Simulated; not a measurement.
All-electron atom: Fe+ in [Ar] 3d6 4s1. Method: non-relativistic Kohn-Sham, BLYP, spin-polarised, spherical densities, point nucleus; open shells are filled with parallel spins first; computed with a radial shooting solver on a logarithmic mesh with Libxc functionals.

Local quantities along the radius. ELF = 1/(1 + alpha^2) is the electron localisation function; alpha = (tau - tau_W)/tau_unif compares the Pauli kinetic energy density with that of the uniform gas (summed over spins); r v_xc is r times the local exchange-correlation potential of spin up (hartree bohr).

r (bohr)	ELF	alpha	r v_xc
0.002887	1.000	0.01540	-0.1011
0.00379	1.000	0.01640	-0.1193
0.004974	1.000	0.01782	-0.1423
0.006477	1.000	0.01981	-0.1700
0.008502	0.999	0.02285	-0.2050
0.01116	0.999	0.02757	-0.2470
0.01453	0.999	0.03503	-0.2943
0.01907	0.998	0.04838	-0.3486
0.02483	0.995	0.07281	-0.4035
0.0326	0.985	0.1255	-0.4572
0.04279	0.941	0.2494	-0.5005
0.05572	0.771	0.5454	-0.5269
0.07313	0.421	1.173	-0.5406
0.09523	0.277	1.615	-0.5616
0.125	0.443	1.122	-0.6586
0.1641	0.728	0.6109	-0.7949
0.2136	0.825	0.4608	-0.8678
0.2804	0.695	0.6629	-0.8536
0.3681	0.243	1.765	-0.7863
0.4793	0.246	1.750	-0.8358
0.6291	0.673	0.6974	-1.053
0.8191	0.789	0.5167	-1.124
1.075	0.686	0.6762	-1.060
1.411	0.399	1.227	-0.9173
1.838	0.215	1.909	-0.7936
2.412	0.257	1.701	-0.7101
3.166	0.407	1.206	-0.5978
4.123	0.455	1.094	-0.4548
5.411	0.301	1.523	-0.3161
7.046	0.073	3.567	-0.2149

On this mesh the ELF has minima near r = 0.095, 0.42, 2.1 bohr, which separate the shells, and maxima near 0.21 (0.82), 0.82 (0.79), 4.1 (0.46).

Self-consistent cycle (total energy in hartree, residual of the potential): 1: -1262.430902, 3e+00; 2: -1263.205856, 1e+00; 3: -1263.441898, 4e-01; 4: -1263.436378, 3e-01; 5: -1263.447439, 2e-01; 6: -1263.454205, 1e-02; 7: -1263.454221, 6e-03; 8: -1263.454229, 3e-04; 9: -1263.454229, 7e-05; 10: -1263.454229, 4e-05; 11: -1263.454229, 1e-05; 12: -1263.454229, 5e-07; 13: -1263.454229, 5e-09.

Run time: the calculation behind this took 0.18 s of wall time on one thread (processor not recorded).
